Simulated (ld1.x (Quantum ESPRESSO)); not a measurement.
## curium: what ld1.x (Quantum ESPRESSO) 7.5 does with a changed input

Command:

```bash
ld1.x < Cm.in > Cm.out
```

Input:

```
&input
   title='Cm', zed=96., rel=1, dft='BLYP', iswitch=3, isic=1,
   config='[Rn] 5f7 6d1 7s1 7p0',
   nld=4, rlderiv=3.10, eminld=-7.0, emaxld=5.0, deld=0.02
 /
 &inputp
   pseudotype=2, tm=.false., lloc=0,
   nlcc=.true., new_core_ps=.true., rcore=0.80,
   file_pseudopw='Cm.UPF', file_wfcaegen='ae.wfc', file_wfcncgen='nc.wfc', file_beta='beta', file_chi='chi'
 /
4
6P  2  1   6.00   0.00  2.85  2.85  0.0
6D  3  2   1.00   0.00  2.80  2.80  0.0
5F  4  3   7.00   0.00  0.90  0.90  0.0
6S  1  0   2.00   0.00  1.95  1.95  0.0
 &test
   configts(1)='5f7 6s2 6p6 6d1 7s1 7p0'
 /
```

Output:

```
Program LD1 v.7.5

 %%%%%%%%%%%%%%%%%%%%%%%%%%%%%%%%%%%%%%%%%%%%%%%%%%%%%%%%%%%%%%%%%%%%%%%%%%%%%%
     Error in routine ld1_readin (1):
     SIC available with all-electron only
 %%%%%%%%%%%%%%%%%%%%%%%%%%%%%%%%%%%%%%%%%%%%%%%%%%%%%%%%%%%%%%%%%%%%%%%%%%%%%%

     stopping ...
```

Problem. This input was made by a single change from one that runs to its end. What was changed?

Solution. The change: self-interaction correction asked for in a generation. The program refuses the input: "ld1_readin: SIC available with all-electron only".
